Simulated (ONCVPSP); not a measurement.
## PBE ONCV dataset for ruthenium, scalar-relativistic all-electron reference.

```json
{
  "Element": "ruthenium (Ru)",
  "Generator": "ONCVPSP 4.0.1",
  "Type": "optimised norm-conserving Vanderbilt (ONCV)",
  "Functional": "PBE",
  "Relativity": "scalar-relativistic",
  "Frozen core": "[Ar] 3d10",
  "Valence charge": "16",
  "Reference configuration": "4s2 4p6 4d7 5s0.5 5p0.5",
  "Partial waves": "4s+5s: rc 1.45 bohr, ncon 4, nbas 8, qcut 6.6 1/bohr, 2 projectors; 4p+5p: rc 1.55 bohr, ncon 4, nbas 9, qcut 8.5 1/bohr, 2 projectors; 4d: rc 1.60 bohr, ncon 3, nbas 7, qcut 5.8 1/bohr, 2 projectors, debl 3.9 Ha",
  "Local potential": "polynomial inside 1.30 bohr (lpopt 3, dvloc0 -1 Ha)",
  "Core correction": "none"
}
```

All-electron outer shells of the reference configuration (PBE, scalar-relativistic, ld1.x):

| shell | level (eV) | outermost node (bohr) | outermost maximum (bohr) |
| --- | --- | --- | --- |
| 3p | -448.05 | 0.16 | 0.36 |
| 3d | -273.94 | – | 0.30 |
| 4s | -77.22 | 0.48 | 0.92 |
| 4p | -47.28 | 0.49 | 0.98 |
| 4d | -6.03 | 0.48 | 1.21 |
| 5s | -4.82 | 1.24 | 2.69 |
| 5p | -1.36 | 1.41 | 3.87 |

Does the generator finish with these settings?

Yes, a potential is produced and its reference levels are reproduced.

Estimate the cutoffs (Ha) at which the residual kinetic energy of the hardest occupied pseudo-wave falls to 1 and 0.1 mHa per electron.

31 Ha and 78 Ha.

Does the potential have ghost states?

No bound ghost flagged; no localised positive-energy state flagged.

Which valence shell sets the plane-wave cutoff?

4d: 31 Ha for 1 mHa per electron, against 21 Ha for 4p.

Its largest configuration-test error is -167 meV (4s1 4p6 4d7 5s1 5p0). 1 of 4 tests not solved or not reliable.

The ONCVPSP run behind this needed 5.2 s on one thread (processor not recorded).
